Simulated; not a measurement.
Kinetic energies: the exact non-interacting value of the Kohn-Sham orbitals and orbital-free approximations, as 100 (|E| - |E exact|)/|E exact|, negative where the magnitude is too small. Species: Sn4+ [Kr] 4d10; Zn+ [Ar] 3d10 4s1; Ca+ [Ar] 4s1; Cn [Rn] 5f14 6d10 7s2; Sr [Kr] 5s2. All-electron calculation, non-relativistic Kohn-Sham, PBE, spin-polarised, spherical densities, point nucleus. Program: a radial shooting solver on a logarithmic mesh with Libxc functionals. Every spin shell is full or empty, so the densities are truly spherical. Functionals are evaluated on that one density, not self-consistently.

[
 {"functional": "exact (hartree)", "Sn4+": "6019.26", "Zn+": "1777.61", "Ca+": "676.466", "Cn": "40936.4", "Sr": "3131.29"},
 {"functional": "Thomas-Fermi", "Sn4+": "-5.29", "Zn+": "-6.35", "Ca+": "-6.94", "Cn": "-4.13", "Sr": "-5.76"},
 {"functional": "von Weizsacker", "Sn4+": "-58.41", "Zn+": "-50.63", "Ca+": "-43.31", "Cn": "-68.40", "Sr": "-54.48"},
 {"functional": "TF + vW/9", "Sn4+": "-0.67", "Zn+": "-0.87", "Ca+": "-0.64", "Cn": "-0.62", "Sr": "-0.70"},
 {"functional": "TF + vW/5", "Sn4+": "+3.03", "Zn+": "+3.52", "Ca+": "+4.40", "Cn": "+2.19", "Sr": "+3.34"},
 {"functional": "LC94", "Sn4+": "+0.08", "Zn+": "-0.11", "Ca+": "+0.09", "Cn": "+0.04", "Sr": "+0.06"},
 {"functional": "revAPBEK", "Sn4+": "+0.31", "Zn+": "+0.22", "Ca+": "+0.52", "Cn": "+0.17", "Sr": "+0.34"},
 {"functional": "Pearson", "Sn4+": "-0.91", "Zn+": "-1.29", "Ca+": "-1.40", "Cn": "-0.74", "Sr": "-1.02"},
 {"functional": "PG1", "Sn4+": "+15.11", "Zn+": "+18.50", "Ca+": "+22.46", "Cn": "+10.90", "Sr": "+16.84"},
 {"functional": "DePristo-Kress", "Sn4+": "-0.09", "Zn+": "-0.19", "Ca+": "+0.02", "Cn": "-0.20", "Sr": "-0.06"},
 {"functional": "Ernzerhof", "Sn4+": "-0.39", "Zn+": "-0.48", "Ca+": "-0.11", "Cn": "-0.45", "Sr": "-0.37"}
]

Time and hardware: 5 timed runs behind this took 0.21 to 0.54 s of wall time each (median 0.28 s), on one thread (processor not recorded).
